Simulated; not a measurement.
Start from `[CH3][Sb]([CH3])[OH]` and change one atom or group to get `[CH3][SbH][CH3]`.

PBE0-D4/def2-TZVP geometries, multiplicity 1. Each molecule was computed in one conformer, which needn't be the lowest.

Elements past krypton have def2 core potentials.  Spin–orbit coupling is left out; it splits and shifts lone-pair levels of the heavy atoms by tenths of an eV.

| property | `[CH3][Sb]([CH3])[OH]` |
| --- | --- |
| size of the dipole moment (ωB97M-V/def2-TZVPP) / D | 1.35 |
| LUMO energy (B3LYP/def2-TZVPP) / eV | -0.79 |
| HOMO energy (PBE0/def2-TZVPP) / eV | -6.70 |
| HOMO–LUMO gap (PBE0/def2-TZVPP) / eV | 6.17 |
| HOMO energy (ωB97M-V/def2-TZVPP) / eV | -8.80 |
| LUMO energy (PBE/def2-TZVPP) / eV | -1.31 |

Task: Give the same properties after the change, and the shifts. (An estimate is asked.)

Result: Computed: 
```json
{"property": "size of the dipole moment (ωB97M-V/def2-TZVPP) / D", "`[CH3][SbH][CH3]`": "0.69", "shift": "-0.66"}
{"property": "LUMO energy (B3LYP/def2-TZVPP) / eV", "`[CH3][SbH][CH3]`": "-0.24", "shift": "0.55"}
{"property": "HOMO energy (PBE0/def2-TZVPP) / eV", "`[CH3][SbH][CH3]`": "-6.68", "shift": "0.02"}
{"property": "HOMO–LUMO gap (PBE0/def2-TZVPP) / eV", "`[CH3][SbH][CH3]`": "6.69", "shift": "0.52"}
{"property": "HOMO energy (ωB97M-V/def2-TZVPP) / eV", "`[CH3][SbH][CH3]`": "-8.77", "shift": "0.03"}
{"property": "LUMO energy (PBE/def2-TZVPP) / eV", "`[CH3][SbH][CH3]`": "-0.72", "shift": "0.59"}
```

Dipoles are sizes alone; their direction can turn.

B3LYP here is the variant with VWN-RPA as its local correlation; programs differ in this.

Positive LUMOs are unbound, so they and the gaps depend on the basis.

Wall times of runs on species here (10 to 11 atoms): PBE0-D4/def2-TZVPP single point (2 runs), 2.1 to 2.6 s each on 2 to 4 threads; B97M-V/def2-TZVPP single point, 5.5 s on 2 threads; wB97M-V/def2-TZVPP single point (2 runs), 8.5 to 9 s each on 2 to 4 threads; PBE0-D4/def2-TZVP relaxation (2 runs), 18 to 21 s each on 2 to 4 threads; PBE0-D4/def2-TZVP vibrational analysis, 1.8 min on 2 threads. The processor was Arm Neoverse V2 (where recorded). Some hosts were shared, so the times are rough. The program was a development build.
